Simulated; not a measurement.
Isolated molecules relaxed with PBE0-D4/def2-TZVP; ΔE leaves out vibrations. CBS: MP2 limit from def2 TZ/QZ plus the TZ coupled-cluster correction, frozen cores. Functionals use def2-TZVPP. For Br outer-core shells are correlated without core-valence functions, which leaves a few kJ/mol of doubt a bond. Scalar relativity is left out up to krypton. Each species was taken in one conformer, which may not be the lowest.

Consider the formal exchange of groups at a B–C bond: `NBCBr` + `CCN` → `NBCCN` + `CBr`.

| level | ΔE (eV) |
| --- | --- |
| PBE0-D4 | 0.19 |
| HF/def2-TZVPP | 0.15 |
| HF/CBS(def2) | 0.14 |
| MP2/CBS(def2) | 0.20 |

**Question.** What does CCSD(T)/CBS give? (Estimate.)

**Answer.** The program gave: +0.19 eV. The listed levels differ from it by 0.00, -0.04, -0.05, 0.01 eV.

Largest T1 diagnostic among the species: 0.011.

CCSD(T)/CBS has its own doubt, a few kJ/mol and more with outer-core shells, so smaller differences from it don't rank the levels.

Wall times of runs on species here (5 to 14 atoms): PBE0-D4/def2-TZVPP single point (4 runs), 1.2 to 2.6 s each; CCSD(T)/def2-TZVPP single point (4 runs), 6 s to 2 min each. They ran on 2 to 4 threads of Arm Neoverse V1 or Intel Xeon Platinum 8581C (where recorded). Some hosts were shared, and the program was a development build.
